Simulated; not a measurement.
Values are calculated unless marked as measured or tabulated.
Question: Code: a radial shooting solver on a logarithmic mesh with Libxc functionals. Model: scalar-relativistic Kohn-Sham, LDA (Slater exchange, VWN5 correlation), spin-polarised, spherical densities, finite nucleus; open shells are filled with parallel spins first (spin-orbit coupling, left out, can overturn this in heavy ions); Fermi nuclear charge, rms radius of each element as measured or else 0.836 A^(1/3) + 0.57 fm. Response by self-consistent Sternheimer equations with the Hartree and adiabatic LDA kernel, the relativistic mass of each level held fixed and spin-orbit coupling left out. For heavy and open-shell atoms this level of theory can miss by tens of per cent. Rank Ti, La, Tl+, Es+, Pm, Se2+, Md2+, Al+, Te3+, Li2+ (NIST ground configurations) by static dipole polarisability, largest first.

Answer: La 184.7, Pm 181.3, Ti 95.62, Es+ 47.01, Al+ 23.31, Tl+ 19.33, Te3+ 10.15, Md2+ 9.224, Se2+ 9.092, Li2+ 0.06139 bohr^3.

Cost: 10 timed runs behind this needed 0.05 to 1.8 s of wall time each (median 1.1 s), on one thread (processor not recorded).
